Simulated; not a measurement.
(Me)3Hf-S-SiH3 (C3H12HfSSi). The state is a singlet with charge 0. Geometry B3LYP-D4/def2-SVP, basis def2-TZVP.

```csv
atom,x (Å),y (Å),z (Å)
Hf1,0.311,0.429,0.003
C2,-1.642,0.768,0.998
C3,1.570,2.173,0.522
C4,1.269,-1.327,0.960
S5,0.122,0.211,-2.465
Si6,-1.128,-1.523,-2.283
H7,-1.948,-0.097,1.617
H8,-1.566,1.646,1.669
H9,-2.461,0.970,0.284
H10,1.694,2.272,1.617
H11,1.126,3.118,0.154
H12,2.582,2.089,0.082
H13,1.677,-2.050,0.230
H14,0.565,-1.878,1.612
H15,2.112,-0.988,1.594
H16,-0.501,-2.722,-2.902
H17,-1.306,-1.796,-0.816
H18,-2.475,-1.293,-2.875
```

```tsv
run	HOMO (eV)	LUMO (eV)
A	-6.46	-1.82
B	-8.72	-0.05
C	-7.41	-1.16
D	-10.18	2.11
E	-6.28	-2.33
F	-6.17	-2.08
```

In the def2 sets Hf takes a core potential; there is no spin–orbit coupling.

Problem. The runs used CAM-B3LYP, HF, LDA (SPW92), PBE, PBE0, r2SCAN. Estimate which is which.

Solution. A r2SCAN (0 % exact exchange); B CAM-B3LYP (range-separated); C PBE0 (25 % exact exchange); D HF (100 % exact exchange); E LDA (SPW92) (0 % exact exchange); F PBE (0 % exact exchange). Exact exchange lowers occupied and raises empty levels; among semilocal functionals meta-GGAs tend to open the gap a little, and such runs are hard to tell apart. The gap grows from 3.95 eV (LDA (SPW92)) to 12.28 eV (HF).

Run times: 6 timed runs behind this (inputs of 18 atoms) needed 2.4 to 10 s of wall time each (median 5.7 s), on 4 threads of Arm Neoverse V2. Launch command: `dft run in.yaml --threads 4 --pin off --events-out ev --progress --plain --max-ram 4787MiB`. The hosts were shared with other jobs. The program was a development build.
